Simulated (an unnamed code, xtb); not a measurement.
Ligand exchange: C2H8OSi + B(CH3)2(SiH3) → C2H10Si2 + B(CH3)2(OH)

Species: C2H8OSi `CC[SiH2]O`, singlet; B(CH3)2(SiH3), singlet; C2H10Si2 `CC[SiH2][SiH3]`, singlet; B(CH3)2(OH), singlet. The partners trade OH for SiH3: Si–OH and B–SiH3 bonds give way to Si–SiH3 and B–OH.

Shapes, held fixed at every level: PBE0-D4/def2-TZVP. Flexible molecules stand in one conformer, not always the lowest. Programs: unnamed code, xtb 6.7.1. The zero-point and thermal change to 298 K, harmonic and unscaled (PBE0-D4/def2-TZVP), is +4.9 kJ/mol.

| level | kind | ΔH(298 K) (kJ/mol) | less CCSD(T)/CBS estimate |
| --- | --- | --- | --- |
| GFN1-xTB | semi-empirical | +79.7 | +148.1 |
| HF/def2-SVP | Hartree–Fock | -86.7 | -18.3 |
| PBE-D4/def2-TZVPP | GGA | -79.8 | -11.4 |
| r2SCAN0-D4/def2-TZVPP | global hybrid | -72.0 | -3.6 |
| B2PLYP/def2-TZVPP | double hybrid | -69.3 | -0.9 |
| MP2/def2-TZVPP | perturbation theory | -68.4 | 0.0 |
| CCSD(T)/def2-SVP | coupled cluster or CI | -101.0 | -32.6 |
| CCSD/def2-SVP | coupled cluster or CI | -98.7 | -30.3 |
| CCSD(T)/CBS estimate | coupled cluster or CI | -68.4 | 0.0 |

The highest level, CCSD(T)/CBS estimate, gives ΔH(298 K) = -68.4 kJ/mol; the levels span -101.0 to +79.7. They disagree on the sign: 1 of 9 are positive. GFN1-xTB strays far from the other rows. The column of differences is taken from that level and isn't an error. No measured value is set beside it here. The CBS estimate extrapolates MP2 from def2-TZVPP and def2-QZVPP and adds CCSD(T) − MP2 in the triple-zeta set, cores frozen.

Run times of the runs behind this, on various Arm Neoverse and Intel Xeon processors (where recorded). Among them: PBE0-D4/def2-TZVP vibrational analysis in the unnamed code (4 runs, 11 to 14 atoms), 65 s to 3.3 min each on 2 to 4 threads. Each time covers all that its run computed. Some hosts were shared, so the times are rough. The unnamed code was a development build.
